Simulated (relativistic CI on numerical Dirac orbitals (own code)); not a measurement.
**Level scheme of Pu XLV**

Computed by Dirac-Coulomb-Breit CI, orbitals from a KLI potential per configuration, QED by a radiative potential, unscaled Slater integrals (own radial code, finite nucleus).

Configuration list (outside the closed core [Ar] 3d10): 4s2 4p6 4d10 4f4, 4s2 4p6 4d9 4f5, 4s2 4p6 4d10 4f3 5s, 4s2 4p5 4d10 4f5, 4s2 4p6 4d10 4f3 5p, 4s2 4p6 4d10 4f2 5s2, 4s 4p6 4d10 4f5, 4s2 4p6 4d10 4f2 5s 5p, 4s2 4p6 4d10 4f3 5d, 4s2 4p6 4d9 4f4 5s, 4s2 4p6 4d10 4f2 5p2, 4s2 4p6 4d10 4f2 5s 5d, 4s2 4p6 4d9 4f3 5s2, 4s2 4p6 4d10 4f3 5f, 4s2 4p6 4d10 4f2 5p 5d, 4p6 4d10 4f6, 4s2 4p6 4d10 4f3 5g, 4s2 4p6 4d10 4f3 6s, 4s2 4p6 4d10 4f3 6p, 4s2 4p6 4d10 4f3 6d. Levels of other configurations are missing.

| No. | Configuration | Term | J | E (eV) | % | Next component (%) | Landé g | jj configuration (%) |
| --- | --- | --- | --- | --- | --- | --- | --- | --- |
| 41 | 4s2 4p6 4d10 4f4 | 3H | 4 | 40.8349 | 29 | 23 1G | 1.003 | 4f5/2^2 4f7/2^2 (65) |
| 42 | 4s2 4p6 4d10 4f4 | 3M | 10 | 41.1895 | 54 | 46 1N | 1.047 | 4f5/2^2 4f7/2^2 (93) |
| 43 | 4s2 4p6 4d10 4f4 | 3H | 4 | 42.5279 | 39 | 24 3F | 1.099 | 4f5/2^2 4f7/2^2 (96) |
| 44 | 4s2 4p6 4d10 4f4 | 3K | 6 | 42.9377 | 39 | 38 5G | 1.084 | 4f5/2^2 4f7/2^2 (86) |
| 45 | 4s2 4p6 4d10 4f4 | 3H | 5 | 43.9728 | 46 | 20 1H | 1.026 | 4f5/2^2 4f7/2^2 (90) |
| 46 | 4s2 4p6 4d10 4f4 | 3I | 5 | 44.2703 | 33 | 20 5F | 1.072 | 4f5/2^2 4f7/2^2 (59) |
| 47 | 4s2 4p6 4d10 4f4 | 3G | 4 | 44.7333 | 54 | 17 3H | 1.031 | 4f5/2^2 4f7/2^2 (85) |
| 48 | 4s2 4p6 4d10 4f4 | 3G | 3 | 44.7606 | 39 | 32 3F | 0.995 | 4f5/2^2 4f7/2^2 (84) |
| 49 | 4s2 4p6 4d10 4f4 | 3K | 7 | 45.2953 | 56 | 29 5I | 1.045 | 4f5/2 4f7/2^3 (88) |
| 50 | 4s2 4p6 4d10 4f4 | 3F | 2 | 45.5732 | 33 | 32 5D | 1.079 | 4f5/2^2 4f7/2^2 (83) |
| 51 | 4s2 4p6 4d10 4f4 | 5D | 3 | 46.0137 | 32 | 28 3F | 1.135 | 4f5/2^2 4f7/2^2 (77) |
| 52 | 4s2 4p6 4d10 4f4 | 1L | 8 | 46.2861 | 34 | 34 3K | 1.060 | 4f5/2^2 4f7/2^2 (69) |
| 53 | 4s2 4p6 4d10 4f4 | 5D | 0 | 47.1475 | 53 | 23 1S |  | 4f5/2^2 4f7/2^2 (90) |
| 54 | 4s2 4p6 4d10 4f4 | 1L | 8 | 47.2662 | 39 | 27 5I | 1.072 | 4f5/2 4f7/2^3 (58) |
| 55 | 4s2 4p6 4d10 4f4 | 3K | 7 | 47.7945 | 60 | 35 3I | 1.054 | 4f5/2^2 4f7/2^2 (93) |
| 56 | 4s2 4p6 4d10 4f4 | 3F | 3 | 49.8848 | 44 | 25 3D | 1.091 | 4f5/2^2 4f7/2^2 (71) |
| 57 | 4s2 4p6 4d10 4f4 | 3H | 5 | 49.9026 | 46 | 32 3G | 1.064 | 4f5/2^2 4f7/2^2 (71) |
| 58 | 4s2 4p6 4d10 4f4 | 1I | 6 | 50.0648 | 33 | 31 3H | 1.057 | 4f5/2^2 4f7/2^2 (75) |
| 59 | 4s2 4p6 4d10 4f4 | 3G | 4 | 50.4664 | 38 | 21 1G | 1.047 | 4f5/2^2 4f7/2^2 (62) |
| 60 | 4s2 4p6 4d10 4f4 | 3P | 2 | 51.3217 | 42 | 23 3F | 1.266 | 4f5/2 4f7/2^3 (73) |
| 61 | 4s2 4p6 4d10 4f4 | 3D | 1 | 51.3985 | 48 | 39 3P | 0.832 | 4f5/2 4f7/2^3 (81) |
| 62 | 4s2 4p6 4d10 4f4 | 3L | 9 | 51.4263 | 71 | 29 3M | 1.076 | 4f5/2 4f7/2^3 (100) |
| 63 | 4s2 4p6 4d10 4f4 | 3G | 4 | 51.4351 | 43 | 22 3H | 1.027 | 4f5/2 4f7/2^3 (61) |
| 64 | 4s2 4p6 4d10 4f4 | 3I | 5 | 52.4441 | 29 | 15 5F | 1.077 | 4f5/2 4f7/2^3 (87) |
| 65 | 4s2 4p6 4d10 4f4 | 3H | 6 | 52.5871 | 49 | 29 3I | 1.095 | 4f5/2 4f7/2^3 (72) |
| 66 | 4s2 4p6 4d10 4f4 | 3F | 2 | 52.5950 | 36 | 27 3P | 1.098 | 4f5/2^2 4f7/2^2 (63) |
| 67 | 4s2 4p6 4d10 4f4 | 3F | 3 | 52.6721 | 42 | 35 3D | 1.169 | 4f5/2 4f7/2^3 (85) |
| 68 | 4s2 4p6 4d10 4f4 | 3P | 1 | 53.3564 | 46 | 36 3D | 1.109 | 4f5/2^2 4f7/2^2 (67) |
| 69 | 4s2 4p6 4d10 4f4 | 3I | 7 | 55.1286 | 47 | 43 1K | 1.055 | 4f5/2 4f7/2^3 (96) |
| 70 | 4s2 4p6 4d10 4f4 | 3H | 4 | 55.3438 | 26 | 24 3F | 1.093 | 4f5/2 4f7/2^3 (54) |
| 71 | 4s2 4p6 4d10 4f4 | 1N | 10 | 56.0394 | 54 | 46 3M | 1.040 | 4f5/2 4f7/2^3 (93) |
| 72 | 4s2 4p6 4d10 4f4 | 1G | 4 | 57.3100 | 46 | 30 3F | 1.040 | 4f5/2 4f7/2^3 (74) |
| 73 | 4s2 4p6 4d10 4f4 | 3H | 6 | 57.4996 | 43 | 23 5G | 1.123 | 4f5/2 4f7/2^3 (59) |
| 74 | 4s2 4p6 4d10 4f4 | 1D | 2 | 57.7062 | 37 | 24 3F | 1.032 | 4f5/2 4f7/2^3 (58) |
| 75 | 4s2 4p6 4d10 4f4 | 3H | 4 | 58.3538 | 24 | 22 5D | 1.122 | 4f5/2 4f7/2^3 (69) |
| 76 | 4s2 4p6 4d10 4f4 | 1I | 6 | 58.6826 | 34 | 33 3H | 1.045 | 4f5/2 4f7/2^3 (90) |
| 77 | 4s2 4p6 4d10 4f4 | 3H | 5 | 58.7251 | 38 | 26 3G | 1.088 | 4f5/2 4f7/2^3 (80) |
| 78 | 4s2 4p6 4d10 4f4 | 3G | 3 | 58.7771 | 54 | 31 3F | 0.905 | 4f5/2 4f7/2^3 (84) |
| 79 | 4s2 4p6 4d10 4f4 | 3G | 5 | 59.4945 | 53 | 30 3H | 1.098 | 4f5/2 4f7/2^3 (75) |
| 80 | 4s2 4p6 4d10 4f4 | 1D | 2 | 59.9605 | 41 | 31 3F | 0.980 | 4f5/2 4f7/2^3 (51) |
| 81 | 4s2 4p6 4d10 4f4 | 3F | 3 | 61.3742 | 34 | 28 3G | 1.096 | 4f5/2 4f7/2^3 (86) |
| 82 | 4s2 4p6 4d10 4f4 | 3K | 8 | 61.8347 | 48 | 47 1L | 1.054 | 4f5/2 4f7/2^3 (92) |
| 83 | 4s2 4p6 4d10 4f4 | 3H | 6 | 62.4636 | 46 | 39 1I | 1.071 | 4f5/2^2 4f7/2^2 (71) |
| 84 | 4s2 4p6 4d10 4f4 | 3F | 4 | 62.9969 | 42 | 34 1G | 1.075 | 4f5/2^2 4f7/2^2 (50) |
| 85 | 4s2 4p6 4d10 4f4 | 3I | 7 | 63.6749 | 63 | 27 3K | 1.088 | 4f5/2 4f7/2^3 (96) |

Energies count from the lowest computed level. Filled j subshells are mostly left out of the jj labels.

The mean weight of the leading LS term, summed over parents, in these 45 levels is 43 %, and that of the leading jj configuration (from the same eigenvectors) 77 %, so the LS labels are nominal.

At this charge energies of transitions that change n are usually good to better than 1 %, and those within a shell (Δn = 0) to a few per cent.

LS names give the leading component of a level, which can be under half, so a name can repeat, a term be missing and a line seem to break the LS rules.

The run behind this took 15 s on one thread (processor not recorded).
